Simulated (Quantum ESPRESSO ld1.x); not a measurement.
Values are calculated unless marked as measured or tabulated.
At3+, configuration [Hg] 6p2.

Code: ld1.x of Quantum ESPRESSO 7.5. Model: Dirac Kohn-Sham, revPBE, spin-unpolarised, spherical densities, point nucleus; open shells fill j = l - 1/2 first.

Energy parts (hartree):
| part | energy |
|---|---|
| total | -22926.18 |
| kinetic | 27081.43 |
| electron-nucleus | -58262.17 |
| Hartree | 8669.85 |
| exchange-correlation | -415.28 |

Orbitals (lengths in bohr, moments of r in powers of bohr; <r^-3> diverges for s and p1/2; r(90%) holds 90 % of the orbital's charge):
| orbital | occ. | eigenvalue (hartree) | r(90%) | <1/r> | <r^-3> | <r^4> |
|---|---|---|---|---|---|---|
| 1s1/2 | 2 | -3520.22 | 0.0281 | 107.4 | - | 2.948e-07 |
| 2s1/2 | 2 | -638.431 | 0.100 | 26.72 | - | 0.00004160 |
| 2p1/2 | 2 | -613.835 | 0.0872 | 26.64 | - | 0.00002434 |
| 2p3/2 | 4 | -518.263 | 0.0995 | 20.80 | 26570 | 0.00004102 |
| 3s1/2 | 2 | -156.553 | 0.244 | 9.780 | - | 0.001493 |
| 3p1/2 | 2 | -145.450 | 0.235 | 9.682 | - | 0.001286 |
| 3p3/2 | 4 | -123.903 | 0.259 | 8.149 | 6369 | 0.001886 |
| 3d3/2 | 4 | -105.901 | 0.233 | 8.051 | 1123 | 0.001222 |
| 3d5/2 | 6 | -101.372 | 0.239 | 7.719 | 901.4 | 0.001368 |
| 4s1/2 | 2 | -37.6902 | 0.520 | 4.167 | - | 0.03191 |
| 4p1/2 | 2 | -32.8237 | 0.527 | 4.054 | - | 0.03330 |
| 4p3/2 | 4 | -27.4434 | 0.576 | 3.526 | 1601 | 0.04772 |
| 4d3/2 | 4 | -19.5771 | 0.595 | 3.335 | 258.9 | 0.05334 |
| 4d5/2 | 6 | -18.5741 | 0.610 | 3.218 | 202.8 | 0.05922 |
| 4f5/2 | 6 | -8.32472 | 0.653 | 2.906 | 46.53 | 0.07880 |
| 4f7/2 | 8 | -8.08604 | 0.662 | 2.862 | 43.94 | 0.08324 |
| 5s1/2 | 2 | -7.89661 | 1.12 | 1.770 | - | 0.6920 |
| 5p1/2 | 2 | -6.16052 | 1.20 | 1.652 | - | 0.8956 |
| 5p3/2 | 4 | -5.06503 | 1.32 | 1.458 | 322.4 | 1.326 |
| 5d3/2 | 4 | -2.59820 | 1.62 | 1.202 | 38.27 | 3.003 |
| 5d5/2 | 6 | -2.45314 | 1.68 | 1.159 | 29.40 | 3.419 |
| 6s1/2 | 2 | -1.70370 | 2.64 | 0.7013 | - | 21.25 |
| 6p1/2 | 2 | -1.27304 | 3.04 | 0.6083 | - | 36.95 |
| 6p3/2 | 0 | -1.12044 | 3.36 | 0.5441 | 44.73 | 54.45 |

The highest occupied level is 6p1/2 at -34.641 eV. For comparison, the ionisation energy in NIST's Atomic Spectra Database is 39.650 eV (semi-empirical). In exact Kohn-Sham theory the highest level is minus the ionisation energy, but local and semilocal functionals leave it too shallow, through self-interaction and a potential that decays too fast; potentials with the right tail come closer. Summed over all electrons, <r^2> = 45.47 bohr^2, which gives a Langevin (diamagnetic) susceptibility term of -36 x 10^-6 cm^3/mol. The density falls to 0.001 e/bohr^3 at r = 3.66 bohr.

Beside tabulated values, note that spin-unpolarised runs miss the spin-polarisation part of the exchange energy of open shells.

Run time: the calculation behind this needed 1.3 s (wall time) on one thread (processor not recorded).
